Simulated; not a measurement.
No26+, configuration [Xe] 4f14 5d8 (the NIST ground configuration).

All-electron calculation, scalar-relativistic Kohn-Sham, PBE, spin-polarised, spherical densities, finite nucleus; open shells are filled with parallel spins first (spin-orbit coupling, left out, can overturn this in heavy ions); Fermi nuclear charge, rms radius 5.9 fm (estimated from 0.836 A^(1/3) + 0.57 fm). Program: a radial shooting solver on a logarithmic mesh with Libxc functionals.

Energy parts (hartree):
part                       energy
total                 -36285.6754
kinetic                44899.8618
electron-nucleus      -91937.5626
Hartree                11294.8790
exchange-correlation    -542.8537

Orbitals (lengths in bohr, moments of r in powers of bohr):
orbital  occ.  eigenvalue (hartree)      <r>
1s up       1             -5535.577  0.01161
1s down     1             -5535.577  0.01161
2s up       1             -1099.046  0.04870
2s down     1             -1099.020  0.04870
2p up       3             -880.1461  0.04692
2p down     3             -880.1234  0.04692
3s up       1             -305.0196   0.1260
3s down     1             -305.0081   0.1260
3p up       3             -245.6114   0.1328
3p down     3             -245.5990   0.1328
3d up       5             -202.1458   0.1215
3d down     5             -202.1260   0.1215
4s up       1             -100.0975   0.2694
4s down     1             -100.0744   0.2694
4p up       3             -80.68275   0.2946
4p down     3             -80.66207   0.2946
4d up       5             -64.06650   0.3035
4d down     5             -64.04181   0.3034
4f up       7             -47.58447   0.2907
4f down     7             -47.55898   0.2906
5s up       1             -41.06104   0.5296
5s down     1             -40.96366   0.5291
5p up       3             -34.38921   0.5887
5p down     3             -34.27743   0.5884
5d up       5             -28.10985   0.6431
5d down     3             -27.99543   0.6432

The highest occupied level is 5d down at -761.79 eV. Summed over all electrons, <r^2> = 10.20 bohr^2, which gives a Langevin (diamagnetic) susceptibility term of -8.08 x 10^-6 cm^3/mol. Spin moment in Bohr magnetons: 2.

Run time: the calculation behind this took 0.29 s (wall time) on one thread (processor not recorded).
